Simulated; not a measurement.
Total energies of C₄H₉AuN₂ (`CC#[N+][Au-][N](C)C`).

```xyz
16

C    -2.5627   -2.5057   -2.8353
C    -1.6752   -1.7584   -1.9766
N    -0.9759   -1.1611   -1.2921
Au    0.1729   -0.1011   -0.0853
N     1.3855    0.9113    1.0779
C     1.3892    0.6212    2.4862
C     1.5574    2.3180    0.8345
H    -2.9576   -1.8520   -3.6149
H    -2.0259   -3.3330   -3.3031
H    -3.3948   -2.9046   -2.2522
H     1.3240   -0.4545    2.6639
H     0.5675    1.1039    3.0482
H     2.3291    0.9743    2.9409
H     0.7505    2.9498    1.2515
H     1.6193    2.5247   -0.2362
H     2.4969    2.6674    1.2928
```

The species carries charge 0 and has multiplicity 1. Correlated methods include outer-core shells of Au, which these sets cover unevenly. Au takes the def2 core potential. The structure was optimised at the PBE0-D4/def2-TZVP level. It is one conformer, not always the lowest. Basis def2-TZVPP.

RPA on PBE orbitals: Hartree–Fock energy of these orbitals -400.37755 Eh, correlation -2.59029 Eh (frozen core).

```csv
functional,energy without D4 (Eh),D4 term (kJ/mol)
LDA (SPW92),-400.62189,–
PBE,-402.87374,-33.5
revPBE,-403.18239,-105.7
BLYP,-403.04958,-73.8
r2SCAN,-403.07646,-8.5
PBE0,-402.84322,-28.4
B3LYP,-403.23186,-53.9
r2SCANh,-403.03526,-9.1
BHLYP,-402.85817,-41.0
CAM-B3LYP,-402.98545,-28.8
LC-ωPBE,-403.01140,–
ωB97M-V,-402.95743,–
B2PLYP,-402.80629,–
PBE-QIDH,-402.68609,–
```

Problem. Give the same for B97M-V, r2SCAN0, HSE06 (plane-wave form), ωB97X-V. (Estimate.)

Solution. Computed: 
```json
{"functional": "B97M-V", "energy without D4 (Eh)": "-403.14333", "D4 term (kJ/mol)": "–"}
{"functional": "r2SCAN0", "energy without D4 (Eh)": "-402.97586", "D4 term (kJ/mol)": "-10.0"}
{"functional": "HSE06 (plane-wave form)", "energy without D4 (Eh)": "-402.82786", "D4 term (kJ/mol)": "-26.5"}
{"functional": "ωB97X-V", "energy without D4 (Eh)": "-403.05236", "D4 term (kJ/mol)": "–"}
```

B3LYP takes the VWN-RPA correlation (the form of Gaussian; ORCA's B3LYP/G). HSE06 is the plane-wave form, built on full-range PBE exchange. The double hybrids freeze the cores in their second-order part.

LC-ωPBE has ω = 0.4 bohr⁻¹.

Wall times of runs on this molecule (16 atoms): PBE0-D4/def2-TZVPP single point, 3.5 s; LC-wPBE/def2-TZVPP single point, 4.5 s; B97M-V/def2-TZVPP single point, 6 s; wB97M-V/def2-TZVPP single point, 8.5 s; PBE0-D4/def2-TZVP relaxation, 26 s; PBE0-D4/def2-TZVP vibrational analysis, 3.7 min. They ran on one NVIDIA H100 GPU, with 2 threads of AMD EPYC 7R13. The hosts and some GPUs were shared with other jobs. The program was a development build.
